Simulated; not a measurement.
Results of a calculation; reference values are marked as such.
Species: the cerium ion Ce+. Configuration: [Xe] 4f1 6p2 (not the ground configuration).

Code: a radial shooting solver on a logarithmic mesh with Libxc functionals. Model: scalar-relativistic Kohn-Sham, PBE, spin-unpolarised, spherical densities, point nucleus.

Energy parts (hartree):
| part | energy |
|---|---|
| total | -8859.9769 |
| kinetic | 9391.2477 |
| electron-nucleus | -21440.7962 |
| Hartree | 3398.4498 |
| exchange-correlation | -208.8782 |

Orbitals (lengths in bohr, moments of r in powers of bohr; <r^-3> diverges for s and p1/2):
orbital  occ.  eigenvalue (hartree)  <r^-3>
1s          2             -1480.324       -
2s          2             -237.3451       -
2p          6             -212.5978    7972
3s          2             -51.40952       -
3p          6             -43.54023    1596
3d         10             -32.36634   218.7
4s          2             -10.70731       -
4p          6              -8.13876   343.7
4d         10              -4.44271   38.70
4f          1              -0.57533   4.323
5s          2              -1.86680       -
5p          6              -1.21884   51.74
6p          2              -0.26094   6.293

The highest occupied level is 6p at -7.101 eV. The density falls to 0.001 e/bohr^3 at r = 5.54 bohr. Summed over all electrons, <r^2> = 86.43 bohr^2, which gives a Langevin (diamagnetic) susceptibility term of -68.5 x 10^-6 cm^3/mol.

Run time: the calculation behind this took 0.14 s on one thread (processor not recorded).
